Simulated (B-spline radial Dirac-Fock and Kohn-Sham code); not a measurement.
# Fr²⁷⁺: scattering cross sections and density moments

System: the Fr²⁷⁺ ion in the configuration [Kr] 4d10 4f14.

Method: Dirac-Fock orbitals of the configuration average with a finite nucleus. Computed with an atomic code on a B-spline grid.

| Property | Result |
| --- | --- |
| Sum of ⟨r⟩ | 15.28 bohr |
| Sum of ⟨r²⟩ | 5.723 bohr² |
| Sum of ⟨1/r⟩ | 684.89 per bohr |
| Langevin diamagnetic susceptibility | -4.53 × 10⁻⁶ cm³/mol |
| Lamb shielding (α²/3)Σ⟨1/r⟩ | 12160 ppm |

Coherent scattering is the Thomson cross section weighted by f₀², without anomalous dispersion; incoherent scattering is Klein-Nishina weighted by S. The Lamb formula is the non-relativistic shielding expression. Electron correlation is left out. A dash stands where the photon energy is too low for the impulse approximation behind that column.

| hν (keV) | coherent (b) | incoherent (b) | incoherent per electron (b) |
| --- | --- | --- | --- |
| 1 | 2384 | – | – |
| 2 | 2352 | – | – |
| 5 | 2146 | – | – |
| 8.0478 | 1836 | – | – |
| 10 | 1624 | 4.589 | 0.0765 |
| 30 | 505.9 | 14.82 | 0.247 |
| 50 | 247.2 | 19.67 | 0.328 |
| 500 | 4.513 | 16.69 | 0.278 |

Incoherent scattering overtakes coherent scattering between 50 and 500 keV.
